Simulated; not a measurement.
CH$_{5}$GaO (`O[CH2][GaH2]`). Charge 0, multiplicity 1.

Cartesian coordinates in Å:
```
O 1.4130 -0.2512 -0.2773
C 0.1332 0.2797 -0.6354
Ga -0.9205 -0.2313 0.9785
H 2.0397 -0.0785 -0.9843
H -0.2484 -0.1812 -1.5538
H 0.1784 1.3644 -0.7872
H -1.6242 -1.6352 1.0412
H -0.9711 0.7333 2.2183
```

(1) What are the harmonic wavenumbers in cm⁻¹ at PBE0-D4/def2-TZVP (finite differences of forces, unscaled)? (Best estimate.)

Answers

(1) Computed: 13i, 138, 199, 424, 544, 625, 758, 796, 1028, 1161, 1220, 1336, 1491, 1961, 1961, 3014, 3063, 3844.

Wall times of runs on this molecule (8 atoms): PBE0-D4/def2-TZVP relaxation, 20 s; PBE0-D4/def2-TZVP vibrational analysis, 64 s. They ran on 2 threads of Intel Xeon Platinum 8488C. The hosts were shared, and the program was a development build.
